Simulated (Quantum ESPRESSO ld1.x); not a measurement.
Input file for ld1.x (Quantum ESPRESSO 7.5):

```
 &input
    atom='Pa',
    iswitch=1,
    rel=1,
    lsd=1,
    dft='SLA-VWN',
    config='[Kr] 4d10 4f8',
    verbosity='high',
    prefix='ld1',
    max_out_wfc=37,
    file_charge='ld1.rho',
 /
```

Command: `OMP_NUM_THREADS=1 ld1.x < ld1.in > ld1.out`

It prints:

```
     Program LD1 v.7.5 starts

     --------------------------- All-electron run ----------------------------

     scalar relativistic calculation

     atomic number is 91.00
     dft =SLA-VWN   lsd =1 sic =0 latt =0  beta=0.20 tr2=1.0E-14
     Exchange-correlation= SLA-VWN
                           (   1   2   0   0   0   0   0)
     mesh =2141 r(mesh) = 100.39782 a.u. xmin = -8.00 dx = 0.00800
     1 Ry =  13.60569312 eV, c = 137.03599908

     n l     nl                  e(Ry)          e(Ha)          e(eV)
     1 0     1S 1( 1.00)   -8403.734656180   -4201.867328090-114338.6348191
     2 0     2S 1( 1.00)   -1645.906625201    -822.953312601 -22393.7004516
     2 1     2P 1( 3.00)   -1388.812606843    -694.406303422 -18895.7581341
     3 0     3S 1( 1.00)    -487.283335381    -243.641667690  -6629.8275251
     3 1     3P 1( 3.00)    -415.624004563    -207.812002282  -5654.8526606
     4 0     4S 1( 1.00)    -190.277143735     -95.138571868  -2588.8524260
     4 1     4P 1( 3.00)    -165.801180073     -82.900590036  -2255.8399755
     3 2     3D 1( 5.00)    -352.871269824    -176.435634912  -4801.0582092
     4 2     4D 1( 5.00)    -141.500944380     -70.750472190  -1925.2184258
     4 3     4F 1( 7.00)    -116.845358505     -58.422679252  -1589.7620907
     1 0     1S 2( 1.00)   -8403.736308099   -4201.868154050-114338.6572946
     2 0     2S 2( 1.00)   -1645.867322002    -822.933661001 -22393.1657043
     2 1     2P 2( 3.00)   -1388.778132260    -694.389066130 -18895.2890835
     3 0     3S 2( 1.00)    -486.646366855    -243.323183428  -6621.1611269
     3 1     3P 2( 3.00)    -414.958521006    -207.479260503  -5645.7982956
     4 0     4S 2( 1.00)    -189.388581092     -94.694290546  -2576.7629153
     4 1     4P 2( 3.00)    -164.971374624     -82.485687312  -2244.5498972
     3 2     3D 2( 5.00)    -352.343671691    -176.171835845  -4793.8798709
     4 2     4D 2( 5.00)    -140.682591389     -70.341295694  -1914.0841662
     4 3     4F 2( 1.00)    -115.907768039     -57.953884020  -1577.0055225

     final scf error:  8.4E-17 reached in  35 iterations

     Etot =  -52889.562691 Ry,  -26444.781345 Ha, -719599.159383 eV
     Total magnetization:    6.00 Bohr mag.

     Ekin =   62214.673994 Ry,   31107.336997 Ha,  846473.762111 eV
     Encl = -128323.719051 Ry,  -64161.859526 Ha,-1745933.141810 eV
     Eh   =   14008.695769 Ry,    7004.347885 Ha,  190598.015688 eV
     Exc  =    -789.213403 Ry,    -394.606702 Ha,  -10737.795373 eV

     normalization and overlap integrals

     s(1S/1S) =  1.000000  <r> =   0.0139  <r2> =    0.0003  r(max) =   0.0083
     s(1S/2S) = -0.052722
     s(1S/3S) = -0.023111
     s(1S/4S) = -0.012137
     s(2S/2S) =  1.000000  <r> =   0.0582  <r2> =    0.0040  r(max) =   0.0491
     s(2S/3S) = -0.015197
     s(2S/4S) = -0.007579
     s(2P/2P) =  1.000000  <r> =   0.0541  <r2> =    0.0036  r(max) =   0.0418
     s(2P/3P) = -0.011492
     s(2P/4P) = -0.005527
     s(3S/3S) =  1.000000  <r> =   0.1499  <r2> =    0.0257  r(max) =   0.1388
     s(3S/4S) = -0.005633
     s(3P/3P) =  1.000000  <r> =   0.1538  <r2> =    0.0274  r(max) =   0.1410
     s(3P/4P) = -0.004692
     s(4S/4S) =  1.000000  <r> =   0.3162  <r2> =    0.1126  r(max) =   0.3040
     s(4P/4P) =  1.000000  <r> =   0.3361  <r2> =    0.1279  r(max) =   0.3240
     s(3D/3D) =  1.000000  <r> =   0.1397  <r2> =    0.0228  r(max) =   0.1155
     s(3D/4D) = -0.003509
     s(4D/4D) =  1.000000  <r> =   0.3413  <r2> =    0.1334  r(max) =   0.3215
     s(4F/4F) =  1.000000  <r> =   0.3231  <r2> =    0.1195  r(max) =   0.2718
     s(1S/1S) =  1.000000  <r> =   0.0139  <r2> =    0.0003  r(max) =   0.0083
     s(1S/2S) = -0.052724
     s(1S/3S) = -0.023132
     s(1S/4S) = -0.012111
     s(2S/2S) =  1.000000  <r> =   0.0582  <r2> =    0.0040  r(max) =   0.0491
     s(2S/3S) = -0.015211
     s(2S/4S) = -0.007563
     s(2P/2P) =  1.000000  <r> =   0.0541  <r2> =    0.0036  r(max) =   0.0418
     s(2P/3P) = -0.011504
     s(2P/4P) = -0.005512
     s(3S/3S) =  1.000000  <r> =   0.1498  <r2> =    0.0257  r(max) =   0.1388
     s(3S/4S) = -0.005628
     s(3P/3P) =  1.000000  <r> =   0.1536  <r2> =    0.0274  r(max) =   0.1410
     s(3P/4P) = -0.004686
     s(4S/4S) =  1.000000  <r> =   0.3166  <r2> =    0.1128  r(max) =   0.3040
     s(4P/4P) =  1.000000  <r> =   0.3366  <r2> =    0.1283  r(max) =   0.3240
     s(3D/3D) =  1.000000  <r> =   0.1395  <r2> =    0.0227  r(max) =   0.1155
     s(3D/4D) = -0.003501
     s(4D/4D) =  1.000000  <r> =   0.3420  <r2> =    0.1339  r(max) =   0.3215
     s(4F/4F) =  1.000000  <r> =   0.3241  <r2> =    0.1203  r(max) =   0.2718

     ------------------------ End of All-electron run ------------------------
```

Run on one thread of a shared host, so times are rough (Intel(R) Xeon(R) Processor @ 2.60GHz): 0.81 s of CPU time, 0.84 s wall, 35 iterations on 2141 mesh points.
